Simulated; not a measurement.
The numbers below are computed, except where a source is named.
Ionisation ladder of lawrencium, from Lr XLV to Lr LXVI. Each ion is in the ground configuration listed by NIST, and IE = E(next ion) - E(this ion). Code: a radial shooting solver on a logarithmic mesh with Libxc functionals. Model: scalar-relativistic Kohn-Sham, PBE, spin-polarised, spherical densities, finite nucleus; open shells are filled with parallel spins first (spin-orbit coupling, left out, can overturn this in heavy ions); Fermi nuclear charge, rms radius 5.95 fm (estimated from 0.836 A^(1/3) + 0.57 fm).

\begin{tabular}{lrrrrrrr}
species & configuration & E (hartree) & IE, Delta-SCF (eV) & <r> HOMO (bohr) & IE, NIST (eV) & kind & error (eV) \\ \hline
Lr XLV & [Kr] 4d10 4f13 & -36403.4271 & 2257.9 & 0.274 & 2100 & theory & +157.9 \\
Lr XLVI & [Kr] 4d10 4f12 & -36320.4502 & 2337.4 & 0.272 & 2190 & theory & +147.4 \\
Lr XLVII & [Kr] 4d10 4f11 & -36234.5529 & 2417.8 & 0.270 & 2290 & theory & +127.8 \\
Lr XLVIII & [Kr] 4d10 4f10 & -36145.7013 & 2499.1 & 0.268 & 2380 & theory & +119.1 \\
Lr XLIX & [Kr] 4d10 4f9 & -36053.8626 & 2581.2 & 0.265 & 2470 & theory & +111.2 \\
Lr L & [Kr] 4d10 4f8 & -35959.0047 & 2664.2 & 0.263 & 2570 & theory & +94.2 \\
Lr LI & [Kr] 4d10 4f7 & -35861.0968 & 2768.6 & 0.261 & 2670 & theory & +98.6 \\
Lr LII & [Kr] 4d10 4f6 & -35759.3525 & 2854.6 & 0.259 & 2780 & theory & +74.6 \\
Lr LIII & [Kr] 4d10 4f5 & -35654.4477 & 2941.5 & 0.257 & 2860 & theory & +81.5 \\
Lr LIV & [Kr] 4d10 4f4 & -35546.3495 & 3029.3 & 0.255 & 2960 & theory & +69.3 \\
Lr LV & [Kr] 4d10 4f3 & -35435.0257 & 3117.9 & 0.253 & 3060 & theory & +57.9 \\
Lr LVI & [Kr] 4d10 4f2 & -35320.4446 & 3207.4 & 0.251 & 3150 & theory & +57.4 \\
Lr LVII & [Kr] 4d10 4f1 & -35202.5760 & 3297.6 & 0.249 & 3250 & theory & +47.6 \\
Lr LVIII & [Kr] 4d10 & -35081.3904 & 3785.6 & 0.270 & 3741 & theory & +44.6 \\
Lr LIX & [Kr] 4d9 & -34942.2724 & 3869.1 & 0.269 & 3821 & theory & +48.1 \\
Lr LX & [Kr] 4d8 & -34800.0858 & 3952.9 & 0.268 & 3906 & theory & +46.9 \\
Lr LXI & [Kr] 4d7 & -34654.8191 & 4037.0 & 0.266 & 3996 & theory & +41.0 \\
Lr LXII & [Kr] 4d6 & -34506.4639 & 4121.1 & 0.265 & 4082 & theory & +39.1 \\
Lr LXIII & [Kr] 4d5 & -34355.0155 & 4227.8 & 0.264 & 4165 & theory & +62.8 \\
Lr LXIV & [Kr] 4d4 & -34199.6475 & 4314.5 & 0.262 & 4360 & theory & -45.5 \\
Lr LXV & [Kr] 4d3 & -34041.0931 & 4401.5 & 0.261 & 4448 & theory & -46.5 \\
Lr LXVI & [Kr] 4d2 & -33879.3410 & 4488.7 & 0.260 & 4540 & theory & -51.3 \\
\end{tabular}

Reference values: NIST Atomic Spectra Database (exp. = measured, semi-emp. = semi-empirical, theory = theoretical value adopted there). The ionisation energy per charge of the ion left behind rises most, in proportion, at Lr LVIII ([Kr] 4d10), from 57.853 to 65.269 eV. Open shells are spherical and high-spin; term and fine-structure splittings are not resolved. Spin-orbit splitting is averaged out at the scalar-relativistic level.

Timing: 23 timed runs behind this took 0.19 to 0.24 s of wall time each (median 0.23 s), on one thread (processor not recorded).
